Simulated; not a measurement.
Results of a calculation; reference values are marked as such.
Species: Tb38+. Configuration: [Ar] 3d9.

Level of theory: Dirac Kohn-Sham, RPBE, spin-unpolarised, spherical densities, point nucleus; open shells fill j = l - 1/2 first (a radial shooting solver on a logarithmic mesh with Libxc functionals).

Energy parts (eV):
part                      energy
total                 -293720.38
kinetic                323108.39
electron-nucleus      -671540.27
Hartree                 60060.94
exchange-correlation    -5349.44

Orbitals (lengths in bohr, moments of r in powers of bohr; r(max) is where P^2 peaks):
\begin{tabular}{lrrrrrr}
orbital & occ. & eigenvalue (eV) & <r^2> & <r^4> & r(max) & <r> \\ \hline
1s1/2 & 2 & -53543.19 & 0.0006312 & 1.062e-06 & 0.01364 & 0.02150 \\
2s1/2 & 2 & -10275.22 & 0.009767 & 0.0001650 & 0.07754 & 0.09069 \\
2p1/2 & 2 & -9857.459 & 0.007075 & 0.0001016 & 0.05849 & 0.07566 \\
2p3/2 & 4 & -9106.171 & 0.008288 & 0.0001344 & 0.06439 & 0.08255 \\
3s1/2 & 2 & -3478.340 & 0.06204 & 0.005735 & 0.2169 & 0.2330 \\
3p1/2 & 2 & -3301.052 & 0.05723 & 0.005098 & 0.2040 & 0.2221 \\
3p3/2 & 4 & -3136.370 & 0.06333 & 0.006182 & 0.2158 & 0.2340 \\
3d3/2 & 4 & -2840.969 & 0.04927 & 0.004186 & 0.1700 & 0.2054 \\
3d5/2 & 5 & -2804.095 & 0.05092 & 0.004440 & 0.1733 & 0.2091 \\
\end{tabular}

The highest occupied level is 3d5/2 at -2804.1 eV. Summed over all electrons, <r^2> = 1.012 bohr^2, which gives a Langevin (diamagnetic) susceptibility term of -0.801 x 10^-6 cm^3/mol. For comparison, the ionisation energy in NIST's Atomic Spectra Database is 2852 eV (theoretical). In exact Kohn-Sham theory the highest level is minus the ionisation energy, but local and semilocal functionals leave it too shallow, through self-interaction and a potential that decays too fast; potentials with the right tail come closer. The density falls to 0.001 e/bohr^3 at r = 0.75 bohr.

Beside tabulated values, note that spin-unpolarised runs miss the spin-polarisation part of the exchange energy of open shells.

Timing: the calculation behind this took 0.08 s of wall time on one thread (processor not recorded).
